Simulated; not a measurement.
A set of 12 reactions (isomerisation), with CCSD(T)/CBS values in kJ/mol:

| reaction | ΔE |
| --- | --- |
| `C/C(O)=C(\C)Cl` → `CC(Cl)/C=C/O` | 27.8 |
| `C[C@@H]1O[C@H]1C` → `C1CCOC1` | -54.1 |
| `O[Si@@H]1C[C@@H](F)O1` → `C=C(F)[SiH](O)O` | -0.4 |
| `C=[N][GeH2][CH3]` → `C1[CH2][GeH2][NH]1` | 15.9 |
| `C[Si]1(N)C[SiH2]1` → `CC1[SiH2]N1[SiH3]` | 50.0 |
| `C=C1CC1[SiH3]` → `C#C[SiH2]CC` | -71.6 |
| `C[O][GeH]([Cl])[O][SiH3]` → `[OH][GeH2][CH2][SiH](O)Cl` | -89.7 |
| `C1=CS[SiH2]1` → `C#C[SiH2]S` | 34.6 |
| `[SiH3][SiH]1CBC1` → `CBC1[SiH2][SiH2]1` | 35.8 |
| `CC/C=C(/O)F` → `C/C=C(\F)OC` | 45.5 |
| `Cl[CH2][GeH2][SeH]` → `[CH3][GeH]([Cl])[SeH]` | -161.2 |
| `B/N=C(/F)S` → `N=CB(F)S` | -192.8 |

Calculated with an electronic-structure code (gas phase, PBE0-D4/def2-TZVP geometries, no zero-point term in ΔE). CCSD(T)/CBS is the MP2 limit (def2-TZVPP, def2-QZVPP) plus CCSD(T) − MP2 in def2-TZVPP, frozen cores. Double bonds are as drawn, so ΔE can hold a change between cis and trans. DFT in def2-TZVPP. B3LYP here is the variant with VWN-RPA as its local correlation; programs differ in this. For Ge, Se outer-core shells are correlated without core-valence functions, which leaves a few kJ/mol of doubt a bond. Scalar relativity is left out up to krypton. Each species was taken in one conformer, which may not be the lowest. Close contacts that the SMILES don't draw, and that count in the energies: H···Si 1.65 Å in `C[Si]1(N)C[SiH2]1`.

(1) Give the mean, mean absolute and largest difference (level minus CCSD(T)/CBS, kJ/mol) for: PBE-D4, r2SCAN-D4, B3LYP-D4, ωB97X-V, B2PLYP, PBE, r2SCAN, HF/def2-TZVPP, MP2/def2-TZVPP, SCS-MP2/def2-TZVPP, CCSD/def2-TZVPP, MP2/def2-QZVPP, SCS-MP2/def2-QZVPP, MP2/CBS(def2). (Best estimate.)

The largest T1 diagnostic in the set is 0.015, for `B/N=C(/F)S` (customary mark 0.02).

CCSD(T)/CBS is a level of theory with its own doubt, and the functionals carry their triple-zeta basis error, so these figures describe this set and don't rank the functionals.

Results:

(1) The program gave:
```csv
level,mean,mean absolute,largest
PBE-D4,11.1,12.3,33.4
r2SCAN-D4,7.1,8.8,23.6
B3LYP-D4,4.0,7.9,24.2
ωB97X-V,5.7,9.1,23.0
B2PLYP,1.7,6.2,14.9
PBE,10.9,11.8,32.3
r2SCAN,7.1,8.8,23.7
HF/def2-TZVPP,-3.6,16.3,48.8
MP2/def2-TZVPP,0.1,3.4,9.0
SCS-MP2/def2-TZVPP,-0.7,6.3,-20.7
CCSD/def2-TZVPP,0.0,4.0,13.0
MP2/def2-QZVPP,-0.5,4.0,-8.0
SCS-MP2/def2-QZVPP,-1.5,5.3,-20.5
MP2/CBS(def2),-1.0,4.6,-9.5
```

Wall-clock times of runs on species here (8 to 14 atoms): PBE-D4/def2-TZVPP single point (24 runs), 1.2 to 12 s each on 2 to 4 threads, plus one NVIDIA H100 GPU for 4 of the runs; B3LYP-D4/def2-TZVPP single point (24 runs), 2.3 to 8.5 s each on 2 to 4 threads, plus one NVIDIA H100 GPU for 4 of the runs; MP2/def2-QZVPP single point (24 runs), 6.5 to 42 s each on 2 to 4 threads, plus one NVIDIA H100 GPU for 4 of the runs; CCSD(T)/def2-TZVPP single point (24 runs), 9.5 s to 17 min each on 2 to 4 threads, plus one NVIDIA H100 GPU for 4 of the runs. They ran on various AMD EPYC, Arm Neoverse and Intel Xeon processors. The hosts and some GPUs were shared, so the times are rough. The program was a development build.
